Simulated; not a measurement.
Species: Bh. Configuration: [Rn] 5f14 6d5 7p2 (not the ground configuration).

Calculated with a radial shooting solver on a logarithmic mesh with Libxc functionals: Dirac Kohn-Sham, LDA (Slater exchange, Perdew-Wang correlation), spin-unpolarised, spherical densities, point nucleus; open shells fill j = l - 1/2 first.

Energy parts (eV):
total: -1139193.34
kinetic: 1573523.86
electron-nucleus: -3107900.33
Hartree: 412100.69
exchange-correlation: -16917.56

Orbitals (lengths in bohr, moments of r in powers of bohr; <r^-3> diverges for s and p1/2; r(max) is where P^2 peaks; r(90%) holds 90 % of the orbital's charge):
orbital  occ.  eigenvalue (eV)    r(max)  r(90%)      <r>  <r^-3>  small-component weight
1s1/2       2        -170044.2  0.005889  0.0201  0.01063       -                1.85e-01
2s1/2       2        -33796.96   0.03763  0.0704  0.04376       -                4.51e-02
2p1/2       2        -32706.17   0.02536  0.0600  0.03452       -                4.52e-02
2p3/2       4        -24294.79   0.03653  0.0767  0.04707   62040                3.52e-02
3s1/2       2        -8926.923    0.1078   0.172   0.1154       -                1.57e-02
3p1/2       2        -8439.478   0.09871   0.164   0.1074       -                1.57e-02
3p3/2       4        -6426.206    0.1205   0.195   0.1298   16480                1.27e-02
3d3/2       4        -5718.135   0.09142   0.173   0.1109    2978                1.26e-02
3d5/2       6        -5356.089   0.09687   0.181   0.1171    2062                1.20e-02
4s1/2       2        -2476.357    0.2387   0.356   0.2481       -                6.04e-03
4p1/2       2        -2249.363    0.2337   0.355   0.2445       -                5.93e-03
4p3/2       4        -1686.277    0.2742   0.413   0.2862    4716                4.78e-03
4d3/2       4        -1347.174    0.2602   0.411   0.2782   826.6                4.56e-03
4d5/2       6        -1252.397    0.2709   0.426   0.2896   552.9                4.31e-03
4f5/2       6        -805.7005    0.2229   0.412   0.2697   147.9                3.96e-03
4f7/2       8        -778.3724    0.2274   0.419   0.2750   135.2                3.86e-03
5s1/2       2        -608.8210    0.4789   0.698   0.4957       -                2.22e-03
5p1/2       2        -511.7175    0.4861   0.720   0.5072       -                2.10e-03
5p3/2       4        -356.0168    0.5641   0.840   0.5920    1294                1.64e-03
5d3/2       4        -218.8697    0.5883   0.918   0.6345   200.5                1.41e-03
5d5/2       6        -196.4426    0.6114   0.957   0.6616   131.0                1.31e-03
6s1/2       2         -99.2490    0.9752    1.49    1.053       -                5.93e-04
6p1/2       2         -67.5203     1.039    1.64    1.147       -                4.97e-04
6p3/2       4         -39.6880     1.248    2.03    1.405   213.0                3.31e-04
5f5/2       6         -39.3570    0.6811    1.27   0.8228   23.09                8.56e-04
5f7/2       8         -35.2684    0.6953    1.30   0.8453   20.55                8.17e-04
6d3/2       4          -7.1794     1.602    3.19    2.058   16.25                1.52e-04
6d5/2       1          -5.4737     1.712    3.52    2.247   9.476                1.27e-04
7p1/2       2          -3.5416     2.976    5.56    3.677       -                4.32e-05
7p3/2       0          -1.7642     3.926    7.39    4.866   12.21                2.34e-05

The highest occupied level is 7p1/2 at -3.542 eV. Summed over all electrons, <r^2> = 93.69 bohr^2, which gives a Langevin (diamagnetic) susceptibility term of -74.2 x 10^-6 cm^3/mol.

Run time: the calculation behind this took 0.29 s on one thread (processor not recorded).
